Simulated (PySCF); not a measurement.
A geometry optimisation, step by step.

Compound: 3-phenylpropionitrile, C₉H₉N.
Bonds: N1–C2 (triple), C2–C3, C3–C4, C4–C5, C5–C6 (aromatic), C6–C7 (aromatic), C7–C8 (aromatic), C8–C9 (aromatic), C9–C10 (aromatic), C5–C10 (aromatic). Hydrogens: H11, H12 on C3; H13, H14 on C4; H15 on C6; H16 on C7; H17 on C8; H18 on C9; H19 on C10.

Method: PBE0-D3(BJ)/def2-SVP geometry optimisation, gas phase in PySCF 2.14.0; density fitting, grid level 2; the optimiser is geomeTRIC in internal coordinates, started from a GFN2-xTB structure. The frame can shift and turn from step to step; on so coarse a grid that alone can change the energy by a few meV, and forces under 0.02 eV/Å are noise.

Step 0: E = -10948.7751 eV, largest atomic force 1.897 eV/Å
```
atom  x, y, z in Å  |  force x, y, z in eV/Å
N1     -2.773    1.797    0.461   -0.345   1.842   0.299
C2     -2.552    0.693    0.263    0.057  -1.216  -0.062
C3     -2.276   -0.694   -0.006    0.282  -0.213  -0.493
C4     -1.200   -0.846   -1.099    0.106   0.157   0.528
C5      0.113   -0.284   -0.630   -0.363  -0.252  -0.329
C6      0.430    1.050   -0.850    0.033   0.017  -0.025
C7      1.619    1.575   -0.377    0.027   0.048   0.014
C8      2.505    0.772    0.321    0.062   0.045   0.015
C9      2.199   -0.560    0.541    0.034  -0.041   0.064
C10     1.008   -1.083    0.070    0.034  -0.003   0.010
H11    -1.937   -1.163    0.922    0.020  -0.188   0.198
H12    -3.207   -1.174   -0.322   -0.233  -0.170   0.013
H13    -1.530   -0.327   -2.001   -0.116   0.052  -0.266
H14    -1.093   -1.908   -1.329   -0.011  -0.261  -0.110
H15    -0.261    1.681   -1.390   -0.288   0.270  -0.225
H16     1.854    2.614   -0.554    0.099   0.450  -0.073
H17     3.432    1.183    0.692    0.407   0.176   0.151
H18     2.888   -1.192    1.081    0.296  -0.269   0.229
H19     0.773   -2.125    0.244   -0.100  -0.443   0.062
```

Step 1: E = -10948.8425 eV, largest atomic force 0.124 eV/Å
```
atom  x, y, z in Å  |  force x, y, z in eV/Å
N1     -2.928    1.525    0.399   -0.023   0.018   0.007
C2     -2.693    0.409    0.202    0.039   0.035  -0.025
C3     -2.374   -0.984   -0.081    0.003  -0.079   0.082
C4     -1.265   -1.153   -1.133   -0.046  -0.009  -0.115
C5      0.063   -0.606   -0.689    0.019   0.024   0.054
C6      0.396    0.734   -0.911   -0.072   0.034  -0.043
C7      1.601    1.254   -0.447    0.017   0.073  -0.013
C8      2.495    0.442    0.247    0.054   0.019   0.025
C9      2.176   -0.896    0.471    0.053  -0.034   0.033
C10     0.970   -1.413    0.006   -0.037  -0.084   0.003
H11    -2.069   -1.463    0.865   -0.027   0.009  -0.032
H12    -3.300   -1.483   -0.413    0.036  -0.002   0.001
H13    -1.585   -0.663   -2.067    0.020  -0.038   0.027
H14    -1.174   -2.230   -1.349   -0.013   0.043   0.008
H15    -0.305    1.381   -1.447    0.023  -0.011   0.018
H16     1.842    2.306   -0.627   -0.006  -0.031   0.004
H17     3.440    0.851    0.614   -0.022  -0.014  -0.015
H18     2.874   -1.543    1.011   -0.021   0.014  -0.018
H19     0.729   -2.467    0.183    0.005   0.035  -0.003
```

Step 2: E = -10948.8434 eV, largest atomic force 0.021 eV/Å
```
atom  x, y, z in Å  |  force x, y, z in eV/Å
N1     -2.938    1.525    0.386   -0.009  -0.003   0.000
C2     -2.697    0.409    0.195    0.013   0.009  -0.006
C3     -2.374   -0.986   -0.080   -0.010  -0.011   0.015
C4     -1.265   -1.153   -1.132   -0.005   0.003  -0.016
C5      0.062   -0.603   -0.683    0.010   0.009   0.017
C6      0.393    0.739   -0.904    0.002  -0.019   0.003
C7      1.602    1.256   -0.444   -0.001   0.001   0.000
C8      2.498    0.439    0.244    0.007   0.002   0.005
C9      2.179   -0.899    0.470   -0.008   0.012  -0.006
C10     0.969   -1.413    0.010   -0.003  -0.008  -0.014
H11    -2.072   -1.461    0.868    0.000   0.003  -0.006
H12    -3.296   -1.489   -0.413   -0.003   0.000   0.002
H13    -1.583   -0.666   -2.067    0.002  -0.004   0.003
H14    -1.172   -2.228   -1.346    0.002  -0.001   0.001
H15    -0.308    1.387   -1.436    0.002  -0.001   0.003
H16     1.845    2.306   -0.624    0.002   0.000   0.002
H17     3.446    0.846    0.603    0.002   0.001  -0.002
H18     2.878   -1.547    1.004   -0.001   0.001   0.000
H19     0.726   -2.465    0.185   -0.002   0.002   0.000
```

Step 3: E = -10948.8434 eV, largest atomic force 0.036 eV/Å
```
atom  x, y, z in Å  |  force x, y, z in eV/Å
N1     -2.947    1.526    0.376   -0.004  -0.004  -0.001
C2     -2.701    0.410    0.190    0.006   0.000   0.001
C3     -2.375   -0.985   -0.079   -0.005   0.007  -0.008
C4     -1.265   -1.153   -1.130    0.003   0.010   0.008
C5      0.061   -0.602   -0.680    0.004  -0.008   0.005
C6      0.394    0.740   -0.899   -0.009   0.005  -0.004
C7      1.604    1.257   -0.441   -0.001  -0.011   0.002
C8      2.502    0.439    0.243   -0.032  -0.012  -0.012
C9      2.180   -0.899    0.466    0.020  -0.019   0.015
C10     0.969   -1.414    0.009    0.014   0.032  -0.011
H11    -2.074   -1.458    0.870    0.005   0.002   0.004
H12    -3.296   -1.491   -0.411   -0.004  -0.001   0.000
H13    -1.583   -0.669   -2.066    0.000   0.004  -0.004
H14    -1.171   -2.229   -1.343    0.002  -0.005   0.001
H15    -0.307    1.389   -1.429   -0.004   0.004  -0.003
H16     1.846    2.307   -0.621   -0.002   0.004  -0.002
H17     3.452    0.844    0.600    0.001  -0.002   0.001
H18     2.880   -1.548    0.998    0.005  -0.005   0.005
H19     0.726   -2.466    0.183    0.002  -0.002   0.002
```

Step 4: E = -10948.8435 eV, largest atomic force 0.021 eV/Å
```
atom  x, y, z in Å  |  force x, y, z in eV/Å
N1     -2.954    1.528    0.367   -0.001  -0.001  -0.002
C2     -2.705    0.412    0.185    0.001  -0.006   0.005
C3     -2.376   -0.984   -0.078    0.000   0.012  -0.018
C4     -1.265   -1.153   -1.128    0.005  -0.002   0.019
C5      0.062   -0.602   -0.679   -0.008  -0.010  -0.008
C6      0.392    0.740   -0.896    0.004   0.011   0.007
C7      1.603    1.257   -0.439   -0.001  -0.006   0.000
C8      2.502    0.438    0.242   -0.003  -0.001  -0.002
C9      2.184   -0.901    0.464   -0.007   0.003  -0.006
C10     0.972   -1.414    0.007    0.007  -0.003   0.003
H11    -2.074   -1.453    0.873    0.005   0.001   0.007
H12    -3.296   -1.492   -0.409    0.000  -0.001   0.000
H13    -1.582   -0.670   -2.065    0.002   0.006  -0.006
H14    -1.170   -2.229   -1.339   -0.003  -0.004   0.001
H15    -0.310    1.390   -1.423   -0.003   0.003  -0.003
H16     1.845    2.307   -0.617    0.000   0.003  -0.001
H17     3.453    0.842    0.597    0.002   0.002   0.002
H18     2.885   -1.551    0.994    0.001  -0.002   0.001
H19     0.729   -2.467    0.180    0.000  -0.006   0.001
```

**Question.** Summarise the path.

**Answer.** The energy falls by 1.58 kcal/mol from step 0 to step 4; nine tenths of that is first reached at step 1. It falls at every step. The largest force goes from 1.897 to 0.021 eV/Å. Among the bonds C2–C3 changes most, from 1.440 to 1.458 Å; the atoms move by 0.060 Å rms after alignment.

**Question.** Follow the three bonds and two angles with the largest change from start to end.

**Answer.** 
```csv
step,E above end (kcal/mol),largest force (eV/Å),C2–C3 (Å),N1≡C2 (Å),C8–H17 (Å),C3–C4–C5 (°),C2–C3–C4 (°)
0,1.58,1.897,1.440,1.143,1.080,110.6,111.2
1,0.02,0.124,1.457,1.157,1.093,113.3,113.3
2,0.00,0.021,1.458,1.157,1.093,113.1,113.1
3,0.00,0.036,1.458,1.157,1.092,113.1,113.1
4,0.00,0.021,1.458,1.157,1.092,113.1,113.0
```

What follows is the cost of the whole optimisation. On one thread, Intel Xeon at 2.70 GHz (x86_64), on a shared host, this took 3.5 min of wall time and 1.0 GiB of memory at its peak.
